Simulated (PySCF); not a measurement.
The PySCF input:
```python
from pyscf import gto, scf

mol = gto.Mole()
mol.atom = '''
    Ge   -0.000000   -0.000000   -0.342039
    O     0.000000    0.000000    1.368155
'''
mol.basis = 'def2-sv(p)'
mol.charge = -1
mol.spin = 1
mol.verbose = 4
mol.build()

mf = scf.UHF(mol)
mf.kernel()
mo_i, mo_e, stable_i, stable_e = mf.stability(internal=True, external=True, return_status=True, nroots=6, tol=1e-6)
print('internally stable:', stable_i, ' externally stable:', stable_e)
if not stable_i:
    umf = mf.copy()
    umf.scf_summary = {}
    umf.kernel(umf.make_rdm1(mo_i, mf.mo_occ))
```

All questions are about the first SCF solution (`mf.kernel()`), before any instability is followed.

**Question.** Predict the Mulliken (on the basis functions themselves) charges in atom order from HF/def2-SV(P) run with PySCF.

**Answer.** Ge1 -0.18, O2 -0.82

**Question.** What <S^2> does HF/def2-SV(P) give?

**Answer.** 0.850

**Question.** Give the total energy at the level HF/def2-SV(P).

**Answer.** -2149.859839 Ha

**Question.** What is the computed nuclear repulsion energy (HF/def2-SV(P))?

**Answer.** 79.2129 Eh

**Question.** What is the computed HOMO energy (HF/def2-SV(P))?

**Answer.** -0.06 eV

**Question.** Give the number of basis functions at the level HF/def2-SV(P).

**Answer.** 46

These values belong to the first SCF solution, which is internally unstable and not the lowest. Following the instability leads to a UHF state at -2149.8654 Ha with <S^2> = 1.305, so strongly spin-contaminated for a doublet.
